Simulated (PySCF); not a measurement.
# Finite-field polarisability of N (nitrogen, neutral)

[He] 2s2 2p3, high-spin 4S determinant. Computed with PySCF 2.14 in dyall-acv3z (15s9p4d2f, 76 functions), with no relativity, point nucleus. Frozen: 1s2. Energy changes in a uniform field (μhartree):

```tsv
axis	F (au)	HF	MP2	CCSD	CCSD(T)
x	0.0053	-99.997	-100.018	-100.640	-101.316
x	0.0106	-400.154	-400.295	-402.781	-405.495
```

**Question.** Derive α along x at CCSD(T) from the two fields.

**Answer.** With ΔE = −αF²/2 − γF⁴/24, α = −(16 ΔE(F) − ΔE(2F))/(6F²) = 7.212 bohr³.

**Question.** And the mean polarisability at each level?

**Answer.** HF 7.119, MP2 7.120, CCSD 7.164, CCSD(T) 7.212 bohr³. Reference: 7.4 ± 0.2 bohr³ (recommended; Schwerdtfeger and Nagle, table of static dipole polarizabilities (2023 update)).
